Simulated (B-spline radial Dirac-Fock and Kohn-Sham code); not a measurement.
**Magnetic form factor of the 5f shell of Bk**

System: the Bk atom, configuration [Rn] 5f9 7s2.

Level of theory: configuration-average Dirac-Fock orbitals; a B-spline atomic structure program. ⟨j_K⟩ is the integral of the 5f radial density with the spherical Bessel function j_K(4πsr), s = sin θ/λ.

Hund's rules give S = 5/2, L = 5, J = 15/2 for 5f9, so g = 1.333, and the dipole approximation is F = ⟨j0⟩ + C₂⟨j2⟩ with C₂ = (2 − g)/g = 0.500.

```
s (Å⁻¹)     ⟨j0⟩     ⟨j2⟩    ⟨j4⟩    ⟨j6⟩  F (dipole)
      0   1.0000   0.0000  0.0000  0.0000      1.0000
   0.05   0.9670   0.0131  0.0001  0.0000      0.9735
    0.1   0.8764   0.0475  0.0014  0.0000      0.9002
   0.15   0.7489   0.0923  0.0056  0.0003      0.7950
    0.2   0.6069   0.1362  0.0138  0.0013      0.6750
   0.25   0.4681   0.1718  0.0256  0.0033      0.5540
    0.3   0.3436   0.1955  0.0397  0.0067      0.4413
   0.35   0.2387   0.2069  0.0544  0.0113      0.3422
    0.4   0.1549   0.2074  0.0685  0.0169      0.2586
   0.45   0.0910   0.1992  0.0808  0.0233      0.1906
    0.5   0.0448   0.1846  0.0907  0.0300      0.1371
    0.6  -0.0065   0.1450  0.1022  0.0429      0.0660
    0.7  -0.0215   0.1026  0.1032  0.0536      0.0298
    0.8  -0.0177   0.0652  0.0960  0.0607      0.0150
    0.9  -0.0066   0.0364  0.0836  0.0640      0.0116
      1   0.0052   0.0164  0.0687  0.0637      0.0134
    1.1   0.0147   0.0042  0.0537  0.0605      0.0167
    1.2   0.0207  -0.0021  0.0397  0.0553      0.0197
    1.4   0.0239  -0.0035  0.0181  0.0417      0.0221
    1.6   0.0195   0.0013  0.0054  0.0278      0.0202
```

Radial moments of the shell: ⟨r²⟩ = 1.836, ⟨r⁴⟩ = 7.941, ⟨r⁶⟩ = 78.40 in powers of bohr.

Values without a named source are computed, but for edge energies of neutral atoms, which are taken from tables.
